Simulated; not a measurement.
Values are calculated unless marked as measured or tabulated.
Ti, 22 electrons, occupied as [Ar] 3d2 4s2.

Level of theory: scalar-relativistic Kohn-Sham, PBE, spin-polarised, spherical densities, finite nucleus; open shells are filled with parallel spins first; Fermi nuclear charge, rms radius 3.5921 fm (a radial shooting solver on a logarithmic mesh with Libxc functionals).

Energy parts (Ry):
total: -1707.18007
kinetic: 1721.55104
electron-nucleus: -4058.87206
Hartree: 714.05643
exchange-correlation: -83.91549

Orbitals (lengths in bohr, moments of r in powers of bohr; r(max) is where P^2 peaks):
| orbital | occ. | eigenvalue (Ry) | r(max) |
|---|---|---|---|
| 1s up | 1 | -357.8355 | 0.04555 |
| 1s down | 1 | -357.8362 | 0.04555 |
| 2s up | 1 | -39.46227 | 0.2689 |
| 2s down | 1 | -39.42328 | 0.2688 |
| 2p up | 3 | -32.64650 | 0.2196 |
| 2p down | 3 | -32.61640 | 0.2195 |
| 3s up | 1 | -4.64870 | 0.8697 |
| 3s down | 1 | -4.52080 | 0.8694 |
| 3p up | 3 | -2.90173 | 0.9023 |
| 3p down | 3 | -2.77493 | 0.9019 |
| 3d up | 2 | -0.35421 | 0.9809 |
| 3d down | 0 | -0.24521 | 0.9858 |
| 4s up | 1 | -0.34315 | 2.879 |
| 4s down | 1 | -0.30677 | 2.994 |
| 4p up | 0 | -0.11487 | 3.746 |
| 4p down | 0 | -0.09834 | 3.930 |

The highest occupied level is 4s down at -4.174 eV. The electron density at the nucleus is 8546 e/bohr^3 (large components only). For comparison, the ionisation energy in NIST's Atomic Spectra Database is 6.828 eV (measured). In exact Kohn-Sham theory the highest level is minus the ionisation energy, but local and semilocal functionals leave it too shallow, through self-interaction and a potential that decays too fast; potentials with the right tail come closer. The density falls to 0.001 e/bohr^3 at r = 4.84 bohr.

Cost: the calculation behind this took 0.22 s of wall time on one thread (processor not recorded).
